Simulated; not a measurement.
Results of a calculation; reference values are marked as such.
Removal energies from the uranium ion U11+, [Hg] 6p1, by Delta-SCF beside the eigenvalue of the level emptied. Code: a radial shooting solver on a logarithmic mesh with Libxc functionals. Model: scalar-relativistic Kohn-Sham, PBE, spin-polarised, spherical densities, finite nucleus; Fermi nuclear charge, rms radius of each element as measured or else 0.836 A^(1/3) + 0.57 fm. Open shells are filled with parallel spins first.

[
 {"removed from": "6p", "final configuration": "[Hg]", "Delta-SCF (eV)": "164.55", "-eigenvalue (eV)": "157.51"},
 {"removed from": "6s", "final configuration": "[Xe] 4f14 5d10 6s1 6p1", "Delta-SCF (eV)": "197.03", "-eigenvalue (eV)": "189.05"},
 {"removed from": "5d", "final configuration": "[Xe] 4f14 5d9 6s2 6p1", "Delta-SCF (eV)": "268.13", "-eigenvalue (eV)": "256.21"},
 {"removed from": "5p", "final configuration": "[Kr] 4d10 4f14 5s2 5p5 5d10 6s2 6p1", "Delta-SCF (eV)": "380.11", "-eigenvalue (eV)": "367.06"}
]

Timing: 5 timed runs behind this needed 0.37 to 0.39 s of wall time each (median 0.38 s), on one thread (processor not recorded).
